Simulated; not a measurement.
**Molecular dynamics of Cl₂H₆HfO₂Si₂**

The input (input.yaml):

```yaml
crystal:
  periodic: [false, false, false]
  atoms:
    - { symbol: Hf, position_ang: [-0.294032, -0.233861, -0.042335] }
    - { symbol: O, position_ang: [-0.769705, -0.432562, 1.817499] }
    - { symbol: Si, position_ang: [-1.174894, -0.602467, 3.415884] }
    - { symbol: H, position_ang: [-2.365259, -1.471426, 3.528763] }
    - { symbol: H, position_ang: [-0.044072, -1.210305, 4.147582] }
    - { symbol: H, position_ang: [-1.478242, 0.727299, 3.986351] }
    - { symbol: Cl, position_ang: [1.876111, 0.757211, -0.195478] }
    - { symbol: O, position_ang: [-1.581994, 0.927982, -0.888756] }
    - { symbol: Si, position_ang: [-2.68895, 1.926912, -1.6131] }
    - { symbol: H, position_ang: [-4.019885, 1.698357, -1.010992] }
    - { symbol: H, position_ang: [-2.287799, 3.334085, -1.404526] }
    - { symbol: H, position_ang: [-2.742462, 1.633706, -3.060402] }
    - { symbol: Cl, position_ang: [-0.353217, -2.376531, -1.10099] }
basis:
  gaussian: { orbitals: def2-SVP }
hamiltonian:
  xc: hf
md:
  timestep: 1.0
  n_steps: 150
  ensemble: nvt_nose_hoover
  temperature: 500.0
  initial_velocities: maxwell_boltzmann
  seed: 103137
```

Launched with:

```bash
$ dft run input.yaml --threads 4 --pin off --max-ram 5120MiB --backend cpu --events-out ev --progress --plain --runs-dir out
```

It starts from a relaxed structure.

Output, in part (one step line in 6, the closing report, with atoms numbered from 0):

```
md step     0: t =     0.00 fs  T =   500.0 K  F+E_penalty+E_count = -46187.96539088 eV  E_kin = 0.710930 eV  conserved = -46187.25446088 eV  (40 SCF iters)
md step     6: t =     6.00 fs  T =   266.1 K  F+E_penalty+E_count = -46187.62783069 eV  E_kin = 0.378309 eV  conserved = -46187.24977549 eV  (39 SCF iters)
md step    12: t =    12.00 fs  T =   263.4 K  F+E_penalty+E_count = -46187.62169091 eV  E_kin = 0.374522 eV  conserved = -46187.24863252 eV  (39 SCF iters)
md step    18: t =    18.00 fs  T =   309.2 K  F+E_penalty+E_count = -46187.68339213 eV  E_kin = 0.439679 eV  conserved = -46187.24864028 eV  (38 SCF iters)
md step    24: t =    24.00 fs  T =   148.0 K  F+E_penalty+E_count = -46187.44939645 eV  E_kin = 0.210493 eV  conserved = -46187.24717287 eV  (37 SCF iters)
md step    30: t =    30.00 fs  T =   330.5 K  F+E_penalty+E_count = -46187.70810506 eV  E_kin = 0.469860 eV  conserved = -46187.25131998 eV  (37 SCF iters)
md step    36: t =    36.00 fs  T =   301.2 K  F+E_penalty+E_count = -46187.65994172 eV  E_kin = 0.428203 eV  conserved = -46187.25246879 eV  (37 SCF iters)
md step    42: t =    42.00 fs  T =   276.7 K  F+E_penalty+E_count = -46187.61805565 eV  E_kin = 0.393372 eV  conserved = -46187.25191629 eV  (38 SCF iters)
md step    48: t =    48.00 fs  T =   348.7 K  F+E_penalty+E_count = -46187.70794398 eV  E_kin = 0.495754 eV  conserved = -46187.25054029 eV  (37 SCF iters)
md step    54: t =    54.00 fs  T =   136.4 K  F+E_penalty+E_count = -46187.39136334 eV  E_kin = 0.193996 eV  conserved = -46187.24623332 eV  (38 SCF iters)
md step    60: t =    60.00 fs  T =   235.5 K  F+E_penalty+E_count = -46187.52486578 eV  E_kin = 0.334843 eV  conserved = -46187.24770746 eV  (38 SCF iters)
md step    66: t =    66.00 fs  T =   309.6 K  F+E_penalty+E_count = -46187.61518495 eV  E_kin = 0.440139 eV  conserved = -46187.24994306 eV  (37 SCF iters)
md step    72: t =    72.00 fs  T =   197.3 K  F+E_penalty+E_count = -46187.44205992 eV  E_kin = 0.280519 eV  conserved = -46187.24923936 eV  (38 SCF iters)
md step    78: t =    78.00 fs  T =   420.5 K  F+E_penalty+E_count = -46187.74721017 eV  E_kin = 0.597851 eV  conserved = -46187.25300748 eV  (37 SCF iters)
md step    84: t =    84.00 fs  T =   387.9 K  F+E_penalty+E_count = -46187.67471243 eV  E_kin = 0.551557 eV  conserved = -46187.25198193 eV  (37 SCF iters)
md step    90: t =    90.00 fs  T =   253.7 K  F+E_penalty+E_count = -46187.46105322 eV  E_kin = 0.360678 eV  conserved = -46187.24728731 eV  (41 SCF iters)
md step    96: t =    96.00 fs  T =   313.8 K  F+E_penalty+E_count = -46187.52404654 eV  E_kin = 0.446222 eV  conserved = -46187.24657833 eV  (39 SCF iters)
md step   102: t =   102.00 fs  T =   176.3 K  F+E_penalty+E_count = -46187.30857382 eV  E_kin = 0.250664 eV  conserved = -46187.24552454 eV  (40 SCF iters)
md step   108: t =   108.00 fs  T =   301.2 K  F+E_penalty+E_count = -46187.47577358 eV  E_kin = 0.428208 eV  conserved = -46187.25008203 eV  (38 SCF iters)
md step   114: t =   114.00 fs  T =   368.3 K  F+E_penalty+E_count = -46187.55193337 eV  E_kin = 0.523642 eV  conserved = -46187.25150845 eV  (37 SCF iters)
md step   120: t =   120.00 fs  T =   310.9 K  F+E_penalty+E_count = -46187.45217315 eV  E_kin = 0.442036 eV  conserved = -46187.24981147 eV  (37 SCF iters)
md step   126: t =   126.00 fs  T =   488.8 K  F+E_penalty+E_count = -46187.68580984 eV  E_kin = 0.695014 eV  conserved = -46187.25126374 eV  (37 SCF iters)
md step   132: t =   132.00 fs  T =   302.8 K  F+E_penalty+E_count = -46187.39433576 eV  E_kin = 0.430566 eV  conserved = -46187.24598335 eV  (37 SCF iters)
md step   138: t =   138.00 fs  T =   194.4 K  F+E_penalty+E_count = -46187.22583589 eV  E_kin = 0.276464 eV  conserved = -46187.24355214 eV  (39 SCF iters)
md step   144: t =   144.00 fs  T =   367.8 K  F+E_penalty+E_count = -46187.46113263 eV  E_kin = 0.522898 eV  conserved = -46187.24704808 eV  (39 SCF iters)
md step   150: t =   150.00 fs  T =   311.4 K  F+E_penalty+E_count = -46187.36879699 eV  E_kin = 0.442749 eV  conserved = -46187.24956947 eV  (42 SCF iters)
Total energy: -46187.36879699 eV, -1697.3544963663 hartree
Atom 0 at    -0.333424    -0.286508    -0.026491 Å, force     0.416797    -1.846924    -0.091336 eV/Å
Atom 1 at    -0.680064    -0.719570     1.844847 Å, force     0.249464    -0.036239    -1.306594 eV/Å
Atom 2 at    -0.988623    -0.216033     3.366338 Å, force     0.874062     1.849557     0.643896 eV/Å
Atom 3 at    -1.747716    -1.231080     4.043833 Å, force    -0.489875    -0.384920     0.477771 eV/Å
Atom 4 at     0.219719     0.246294     4.141176 Å, force    -0.060885    -0.884927    -0.248215 eV/Å
Atom 5 at    -1.584084     1.142847     3.246560 Å, force    -0.728060    -0.315849    -0.003780 eV/Å
Atom 6 at     1.782727     0.776623     0.078620 Å, force     0.078390     0.113447    -0.144580 eV/Å
Atom 7 at    -1.658932     0.924356    -0.702753 Å, force     0.856753    -1.035065     0.724299 eV/Å
Atom 8 at    -2.596276     1.859799    -1.607117 Å, force    -0.571578     2.232763    -1.271002 eV/Å
Atom 9 at    -3.711776     2.372565    -0.837308 Å, force    -0.298881     0.349626     0.580872 eV/Å
Atom 10 at    -1.779570     2.980345    -2.202741 Å, force    -0.201839    -0.315837     0.410981 eV/Å
Atom 11 at    -3.229839     1.232645    -2.736289 Å, force    -0.114563    -0.872494    -0.639549 eV/Å
Atom 12 at    -0.319630    -2.310461    -1.501523 Å, force    -0.009786     1.146862     0.867237 eV/Å
Dipole moment:    -0.369981     0.178246     0.280902 e Å
```

The run went to its last step. The conserved energy stayed within 0.84 meV per atom of its start (net change 0.38 meV per atom), so the integration is sound. The mean temperature of the second half is 35 % below the set value. A run of 0.15 ps of so small a system gives no equilibrium averages.

No bond is clearly made or broken; grazing contacts change: Hf1–Si3 3.59 → 3.46 Å, Hf1–Si9 3.59 → 3.50 Å. Pairs count as bonded within 1.25 times the sum of covalent radii (0.12 Å more for H–H).

Last frame:

```xyz
13
Properties=species:S:1:pos:R:3
Hf -0.333 -0.286 -0.026
O -0.680 -0.720 1.845
Si -0.989 -0.216 3.366
H -1.748 -1.231 4.044
H 0.220 0.246 4.141
H -1.584 1.143 3.247
Cl 1.783 0.777 0.079
O -1.659 0.924 -0.703
Si -2.596 1.860 -1.607
H -3.712 2.373 -0.837
H -1.780 2.980 -2.203
H -3.230 1.233 -2.736
Cl -0.320 -2.311 -1.502
```

Run time: 6.1 min on 4 threads of Arm Neoverse V2 (shared host), peak memory 0.52 GiB.
